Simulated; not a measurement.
`[SiH3][CH2][AlH][Cl]` + `N=C[SiH2][SiH2]N` → `N=[CH][AlH][CH2][SiH3]` + `N[SiH2][SiH2]Cl`  (redistribution)

Isolated molecules relaxed with PBE0-D4/def2-TZVP; ΔE leaves out vibrations. CCSD(T)/CBS adds triple-zeta CCSD(T) − MP2 to the extrapolated MP2 energy (def2 sets, frozen cores). DFT in def2-TZVPP. B3LYP here is the variant with VWN-RPA as its local correlation; programs differ in this. One conformer a species, not always the lowest.

```tsv
level	ΔE (eV)
B3LYP-D4	0.90
PBE	0.85
PBE0	0.87
B3LYP	0.86
HF/def2-TZVPP	0.89
CCSD(T)/def2-TZVPP	0.92
SCS-MP2/def2-QZVPP	0.89
CCSD/CBS(def2)	0.90
```

Q: What does CCSD(T)/CBS give? (Best estimate.)

A: the program gave: +0.90 eV. The listed levels differ from it by 0.00, -0.05, -0.03, -0.04, -0.01, 0.02, -0.01, 0.00 eV.

Largest T1 diagnostic among the species: 0.013.

The D4 term adds +0.04 eV with B3LYP and +0.02 eV with PBE0; it sums over pairs of atoms, weighted by their polarisabilities, and B3LYP, whose exchange is more repulsive, gets the larger term.

CCSD(T)/CBS has its own doubt, a few kJ/mol and more with outer-core shells, so smaller differences from it don't rank the levels.

Wall times of runs on species here (10 to 13 atoms): PBE0-D4/def2-TZVPP single point (4 runs), 3.9 to 8.5 s each; CCSD(T)/def2-TZVPP single point (4 runs), 2.1 to 7.2 min each. They ran on 2 to 4 threads of various Arm Neoverse and Intel Xeon processors. The hosts were shared with other jobs. The program was a development build.
